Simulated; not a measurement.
Results of a calculation; reference values are marked as such.
All-electron atom: the oxygen ion O3+ in [He] 2s2 2p1. Code: a radial shooting solver on a logarithmic mesh with Libxc functionals. Model: scalar-relativistic Kohn-Sham, exchange-only r2SCAN, spin-polarised, spherical densities, finite nucleus; open shells are filled with parallel spins first; meta-GGA in the generalised Kohn-Sham scheme; Fermi nuclear charge, rms radius 2.6991 fm.

Local quantities along the radius. ELF = 1/(1 + alpha^2) is the electron localisation function; alpha = (tau - tau_W)/tau_unif compares the Pauli kinetic energy density with that of the uniform gas (summed over spins); s = |grad rho|/(2 (3 pi^2)^(1/3) rho^(4/3)) is the reduced gradient; r v_xc is r times the local exchange-correlation potential of spin up (hartree bohr, multiplicative part alone); -r V(r) is the screened charge that the Kohn-Sham potential of spin up presents (atomic units). tau is taken from the large components.

r (bohr),ELF,alpha,s,r v_xc,-r V(r)
0.007665,1.000,0.001350,0.4037,-0.09103,7.941
0.009362,1.000,0.001398,0.4054,-0.1033,7.920
0.01143,1.000,0.001460,0.4083,-0.1181,7.894
0.01397,1.000,0.001542,0.4124,-0.1356,7.862
0.01706,1.000,0.001651,0.4181,-0.1565,7.824
0.02083,1.000,0.001797,0.4255,-0.1809,7.776
0.02545,1.000,0.001997,0.4352,-0.2095,7.718
0.03108,1.000,0.002274,0.4475,-0.2424,7.647
0.03796,1.000,0.002673,0.4632,-0.2797,7.560
0.04637,1.000,0.003267,0.4833,-0.3215,7.456
0.05664,1.000,0.004190,0.5091,-0.3672,7.332
0.06917,1.000,0.005704,0.5426,-0.4157,7.187
0.08449,1.000,0.008355,0.5864,-0.4653,7.019
0.1032,1.000,0.01338,0.6446,-0.5136,6.830
0.126,0.999,0.02385,0.7232,-0.5584,6.622
0.154,0.998,0.04822,0.8305,-0.6007,6.404
0.188,0.988,0.1123,0.9774,-0.6525,6.194
0.2297,0.916,0.3025,1.170,-0.6882,5.971
0.2805,0.547,0.9094,1.371,-0.2470,5.271
0.3426,0.136,2.518,1.379,-0.3780,5.139
0.4185,0.066,3.767,0.9014,-0.4921,4.976
0.5111,0.173,2.183,0.4129,-0.5450,4.734
0.6243,0.614,0.7932,0.3638,-0.7785,4.665
0.7625,0.871,0.3852,0.5302,-0.8073,4.405
0.9314,0.927,0.2813,0.7788,-0.8448,4.198
1.138,0.926,0.2835,1.131,-0.8319,4.008
1.389,0.882,0.3660,1.696,-0.7680,3.839
1.697,0.735,0.5998,2.720,-0.4510,3.473
2.073,0.376,1.288,4.800,0.08252,2.923
2.532,0.066,3.771,9.555,0.03806,2.963
3.092,0.004,15.47,22.06,-0.05485,3.055

On this mesh the ELF has minima near r = 0.42 bohr, which separate the shells, and maxima near 1.0 (0.93).

Cost: the calculation behind this took 0.09 s of wall time on one thread of Arm Neoverse V1. The host was shared, so the time is rough.
